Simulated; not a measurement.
The numbers below are computed, except where a source is named.
All-electron atom: Es6+ in [Rn] 5f7. Code: a radial shooting solver on a logarithmic mesh with Libxc functionals. Model: Dirac Kohn-Sham, LB94 model potential, spin-unpolarised, spherical densities, finite nucleus; open shells fill j = l - 1/2 first; Fermi nuclear charge, rms radius 5.85 fm (estimated from 0.836 A^(1/3) + 0.57 fm).

X-ray form factor f0, the Fourier transform of the density (f0(0) = 93):

sin(theta)/lambda (1/angstrom),f0 (electrons)
0.05,92.291
0.1,90.255
0.15,87.139
0.2,83.282
0.25,79.041
0.3,74.723
0.4,66.654
0.5,59.849
0.6,54.238
0.8,45.490
1,38.885
1.25,32.552
1.5,27.522
2,20.071

The calculation behind this took 0.25 s of wall time on one thread (processor not recorded).
